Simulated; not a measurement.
Reactions of BGaH7NSi, SMILES `[NH2][GaH][BH][SiH3]`.

Program: an electronic-structure code. Geometries: PBE0-D4/def2-TZVP. ΔE: electronic, gas phase. CCSD(T)/CBS adds triple-zeta CCSD(T) − MP2 to the extrapolated MP2 energy (def2 sets, frozen cores). This one scheme is used for every species. For Ga outer-core shells are correlated without core-valence functions, which leaves a few kJ/mol of doubt a bond. Scalar relativity is left out up to krypton. One conformer a species, not always the lowest. Close contacts that the SMILES don't draw, and that count in the energies: H···B 1.28 Å in `B[SiH2]CB[SiH3]`.

```csv
reaction,CCSD(T)/CBS(def2) (kJ/mol)
`[NH2][GaH][BH][SiH3]` + `F[SiH3]` → `[SiH3][BH][GaH2]` + `N[SiH2]F`,-19
`[NH2][GaH][BH][SiH3]` + `[SiH3]O[SiH2][SiH3]` → `[NH2][GaH][O][SiH3]` + `[SiH3]B[SiH2][SiH3]`,?
`[NH2][GaH][BH][SiH3]` + `CN([SiH3])[SiH3]` → `CN([SiH3])B[SiH3]` + `[NH2][GaH][SiH3]`,?
`[NH2][GaH][BH][SiH3]` + `OCO` → `OCOB[SiH3]` + `[NH2][GaH2]`,-137
`[NH2][GaH][BH][SiH3]` + `N=CC=O` → `N=[CH][GaH][NH2]` + `O=CB[SiH3]`,8
`[NH2][GaH][BH][SiH3]` + `[CH3][AlH2]` → `[NH2][GaH][AlH2]` + `CB[SiH3]`,-30
`[NH2][GaH][BH][SiH3]` + BH₃ → `BB[SiH3]` + `[NH2][GaH2]`,-18
`[NH2][GaH][BH][SiH3]` + `[GaH3]` → `[NH2][GaH2]` + `[SiH3][BH][GaH2]`,?
`[NH2][GaH][BH][SiH3]` + `B[SiH2]C[SiH3]` → `B[SiH2]CB[SiH3]` + `[NH2][GaH][SiH3]`,-91
```

Task: Fill in the missing values. (Estimate.)

Result: Computed: `[NH2][GaH][BH][SiH3]` + `[SiH3]O[SiH2][SiH3]` → `[NH2][GaH][O][SiH3]` + `[SiH3]B[SiH2][SiH3]`: +14.8 kJ/mol; `[NH2][GaH][BH][SiH3]` + `CN([SiH3])[SiH3]` → `CN([SiH3])B[SiH3]` + `[NH2][GaH][SiH3]`: -116.9 kJ/mol; `[NH2][GaH][BH][SiH3]` + `[GaH3]` → `[NH2][GaH2]` + `[SiH3][BH][GaH2]`: -7.8 kJ/mol.

Largest T1 diagnostic: 0.021, for `O=CB[SiH3]`.

Wall times of runs on species here (4 to 15 atoms): PBE0-D4/def2-TZVP relaxation (24 runs), 2 s to 3.1 min each on 2 to 4 threads, plus one NVIDIA H100 GPU for one of the runs; PBE0-D4/def2-TZVP vibrational analysis (19 runs), 3.5 s to 2.6 min each on 2 to 4 threads, plus one NVIDIA H100 GPU for one of the runs. They ran on various AMD EPYC, Arm Neoverse and Intel Xeon processors (where recorded). Some hosts and some GPUs were shared with other jobs. The program was a development build.
